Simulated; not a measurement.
Spin states of InF, started from a rough parent molecule geometry. Each multiplicity (1, 3) was relaxed separately from this start (or a copy with other small noise):

```xyz
2

In    -0.5545    -0.4514    -0.7527
F      0.5545     0.4514     0.7527
```

Charge 0. Energies are electronic, without zero-point terms. Runs at multiplicity 5 are not shown (unconverged, doubtful or too high), so this orders the listed states alone. The multiplicity alone is fixed; the spatial state is the one that the search reached.

Question: Give the order of the spin states from r2SCANh/def2-TZVP with def2 ECPs (unrestricted).

Answer: Singlet < triplet. The singlet lies lowest; the triplet follows 83.6 kcal/mol above it.

```json
[
 {"state": "singlet", "ΔE (kcal/mol)": "0.0", "<S²>": "0.00", "point group": "C∞v", "bonding": "same bonds", "Hessian": "minimum"},
 {"state": "triplet", "ΔE (kcal/mol)": "83.6", "<S²>": "2.00", "point group": "C∞v", "bonding": "same bonds", "Hessian": "minimum"}
]
```

- singlet: Bonds (Å): In1–F2 1.987.
- triplet: Bonds (Å): In1–F2 1.955.

Spin–orbit coupling is left out, which matters for heavy atoms.
